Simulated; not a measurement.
The geometry has D3h symmetry (within 0.05 Å) and had no frequency check at the DFT level, so a distortion to lower symmetry isn't ruled out.

Cartesian coordinates (Å):
```xyz
10

C     -0.6008    -0.8059    -0.5193
C      0.6007     0.8059     0.5193
B      0.0304    -0.5922     0.8837
B      0.7653    -0.0982    -0.7329
B     -0.7957     0.6903    -0.1507
H     -1.1768    -1.5786    -1.0173
H      1.1768     1.5786     1.0173
H      0.0648    -1.2584     1.8779
H      1.6263    -0.2087    -1.5576
H     -1.6910     1.4670    -0.3204
```
Charge 0, spin multiplicity 1.

Level of theory: frozen-core CCSD(T)/def2-TZVPP // PBE0-D3(BJ)/def2-SVP.

```yaml
HF energy: -152.73595 Ha
MP2 correlation energy: -0.62939 Ha
```

**Question.** Estimate the CCSD correlation energy, the (T) correction, the total energy and the T1 diagnostic.

**Answer.** 
- CCSD correlation energy: -0.65947 Ha
- (T) correction: -0.03326 Ha
- CCSD(T) total energy: -153.42867 Ha
- T1 diagnostic: 0.014
